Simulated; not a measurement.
Cost and result up the ladder for ZnMe(CCH) (C3H4Zn) (8 atoms). Total charge 0; singlet. Geometry: B3LYP-D4/def2-SVP.

```xyz
8

Zn   -0.0262    0.0175   -0.0118
C    -1.5478    1.0190   -0.6776
H    -1.3810    2.1041   -0.5799
H    -2.4634    0.7662   -0.1184
H    -1.7309    0.7998   -1.7422
C     1.4633   -0.9631    0.6401
C     2.4213   -1.5940    1.0601
H     3.2647   -2.1495    1.4297
```

The program on 4 threads of Intel Xeon on a shared host. Times are rough, and most runs start from the orbitals of an earlier one. ωB97M-V/def2-TZVP serves as the yardstick here, not as an exact answer. Differences are given only for rows in sets of like size (and for xTB, whose basis is part of the method), since another set adds its own error. Binding counts from free atoms at the same level (Zn singlet, C triplet, H doublet; other spins of the atoms weren't run), without zero-point energy or a counterpoise term.

Correlated methods freeze 12 core orbitals.

Correlated methods converge slowly with the basis.

```json
{"level": "HF/STO-3G", "functions": "37", "wall time": "1.4 s", "binding energy per atom (eV)": "3.46", "difference from ωB97M-V/def2-TZVP (eV)": "–"}
{"level": "LDA (SPW92)/def2-TZVP", "functions": "165", "wall time": "3 s", "binding energy per atom (eV)": "4.39", "difference from ωB97M-V/def2-TZVP (eV)": "0.54"}
{"level": "PBE0-D4/def2-SVP", "functions": "93", "wall time": "3.6 s", "binding energy per atom (eV)": "3.91", "difference from ωB97M-V/def2-TZVP (eV)": "–"}
{"level": "HF/def2-TZVP", "functions": "165", "wall time": "3.8 s", "binding energy per atom (eV)": "2.81", "difference from ωB97M-V/def2-TZVP (eV)": "-1.04"}
{"level": "PBE-D4/def2-TZVPD", "functions": "198", "wall time": "5.5 s", "binding energy per atom (eV)": "3.94", "difference from ωB97M-V/def2-TZVP (eV)": "0.09"}
{"level": "CAM-B3LYP-D4/def2-TZVP", "functions": "165", "wall time": "5.5 s", "binding energy per atom (eV)": "3.84", "difference from ωB97M-V/def2-TZVP (eV)": "-0.01"}
{"level": "r2SCAN-D4/def2-TZVP (with forces)", "functions": "165", "wall time": "6 s", "binding energy per atom (eV)": "3.87", "difference from ωB97M-V/def2-TZVP (eV)": "0.02"}
{"level": "r2SCANh-D4/def2-TZVP", "functions": "165", "wall time": "6 s", "binding energy per atom (eV)": "3.84", "difference from ωB97M-V/def2-TZVP (eV)": "-0.01"}
{"level": "PBE0-D4/def2-TZVPD", "functions": "198", "wall time": "7.5 s", "binding energy per atom (eV)": "3.87", "difference from ωB97M-V/def2-TZVP (eV)": "0.02"}
{"level": "MP2/def2-TZVP", "functions": "165", "wall time": "8.6 s", "binding energy per atom (eV)": "3.83", "difference from ωB97M-V/def2-TZVP (eV)": "-0.02"}
{"level": "r2SCAN-D4/def2-TZVPD", "functions": "198", "wall time": "9.1 s", "binding energy per atom (eV)": "3.87", "difference from ωB97M-V/def2-TZVP (eV)": "0.02"}
{"level": "ωB97X-V/def2-TZVP", "functions": "165", "wall time": "10 s", "binding energy per atom (eV)": "3.84", "difference from ωB97M-V/def2-TZVP (eV)": "0.00"}
{"level": "ωB97M-V/def2-TZVP", "functions": "165", "wall time": "12 s", "binding energy per atom (eV)": "3.85", "difference from ωB97M-V/def2-TZVP (eV)": "0.00"}
{"level": "CCSD(T)/def2-TZVPP", "functions": "213", "wall time": "98 s", "binding energy per atom (eV)": "3.76", "difference from ωB97M-V/def2-TZVP (eV)": "-0.09"}
```
